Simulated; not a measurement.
`BC(F)Br` + `O[SiH2][SiH3]` → `B[SiH2][SiH2]O` + `FCBr`  (formal exchange of groups at a B–C bond)

Computed with an electronic-structure code on PBE0-D4/def2-TZVP structures; ΔE is electronic, products minus reactants. CCSD(T)/CBS adds triple-zeta CCSD(T) − MP2 to the extrapolated MP2 energy (def2 sets, frozen cores). DFT in def2-TZVPP. B3LYP here is the variant with VWN-RPA as its local correlation; programs differ in this. For Br outer-core shells are correlated without core-valence functions, which leaves a few kJ/mol of doubt a bond. Scalar relativity is left out up to krypton. Each species was taken in one conformer, which may not be the lowest. Close contacts that the SMILES don't draw, and that count in the energies: Br···B 2.28 Å in `BC(F)Br`.

**Question.** Is it downhill or uphill in electronic energy at CCSD(T)/CBS, and by how much? (Estimate.)

**Answer.** Computed: Uphill: ΔE = +38.8 kJ/mol.

**Question.** What do these levels give: LDA (SPW92), revPBE-D4, PBE0-D4, r2SCANh-D4, r2SCAN0-D4, B2PLYP, r2SCAN, B3LYP, CAM-B3LYP, HF/def2-SVP, MP2/def2-SVP, CCSD(T)/def2-SVP? (An estimate is asked.)

**Answer.** The calculation gave: LDA (SPW92) 58.3, revPBE-D4 42.7, PBE0-D4 40.1, r2SCANh-D4 43.2, r2SCAN0-D4 41.6, B2PLYP 40.0, r2SCAN 44.3, B3LYP 37.7, CAM-B3LYP 38.3, HF/def2-SVP 22.5, MP2/def2-SVP 47.3, CCSD(T)/def2-SVP 42.4 kJ/mol.

Largest T1 diagnostic among the species: 0.014.

At CCSD(T), def2-SVP lies +3.6 kJ/mol from the extrapolated value and def2-TZVPP +0.0 kJ/mol. Leaving LDA and LC-ωPBE aside and taking each functional with its dispersion term where it has one, the values, not all of them listed here, spread over 10.6 kJ/mol, from BHLYP-D4 to PBE-D4. LDA lies +14.5 kJ/mol from PBE without D4. In def2-TZVPP, CCSD(T) changes the Hartree–Fock value by +19.1 kJ/mol (the triples alone add +5.0 kJ/mol) and MP2 changes it by +25.6 kJ/mol.

Wall-clock times of runs on species here (5 to 11 atoms): revPBE-D4/def2-TZVPP single point (4 runs), 0.65 to 3.1 s each; BHLYP-D4/def2-TZVPP single point (4 runs), 0.85 to 4.9 s each; CCSD(T)/def2-SVP single point (4 runs), 0.7 to 5.5 s each; r2SCANh-D4/def2-TZVPP single point (4 runs), 1.4 to 7.5 s each; PBE0-D4/def2-TZVP relaxation (4 runs), 6.5 to 44 s each; PBE0-D4/def2-TZVP vibrational analysis (4 runs), 14 s to 3.8 min each. They ran on 2 threads of AMD EPYC 7R13 or Arm Neoverse V1 (where recorded). Some hosts were shared, so the times are rough. The program was a development build.
